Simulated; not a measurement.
Species: Mg2+. Configuration: [Ne].

All-electron calculation, scalar-relativistic Kohn-Sham, BLYP, spin-unpolarised, spherical densities, finite nucleus; Fermi nuclear charge, rms radius 3.057 fm. Program: a radial shooting solver on a logarithmic mesh with Libxc functionals.

Energy parts (eV):
part                      energy
total                  -5430.538
kinetic                 5437.710
electron-nucleus      -12822.986
Hartree                 2392.528
exchange-correlation    -437.790

Orbitals (lengths in bohr, moments of r in powers of bohr; r(max) is where P^2 peaks):
1s: occ. 2; eigenvalue (eV) -1281.369; r(max) 0.08505
2s: occ. 2; eigenvalue (eV) -99.8231; r(max) 0.5459
2p: occ. 6; eigenvalue (eV) -66.7394; r(max) 0.4765

The highest occupied level is 2p at -66.739 eV. The electron density at the nucleus is 1161 e/bohr^3 (large components only). The density falls to 0.001 e/bohr^3 at r = 2.22 bohr. For comparison, the ionisation energy in NIST's Atomic Spectra Database is 80.144 eV (measured). In exact Kohn-Sham theory the highest level is minus the ionisation energy, but local and semilocal functionals leave it too shallow, through self-interaction and a potential that decays too fast; potentials with the right tail come closer. Summed over all electrons, <r^2> = 4.808 bohr^2, which gives a Langevin (diamagnetic) susceptibility term of -3.81 x 10^-6 cm^3/mol.

Timing: the run behind this took 0.05 s of wall time on one thread (processor not recorded).
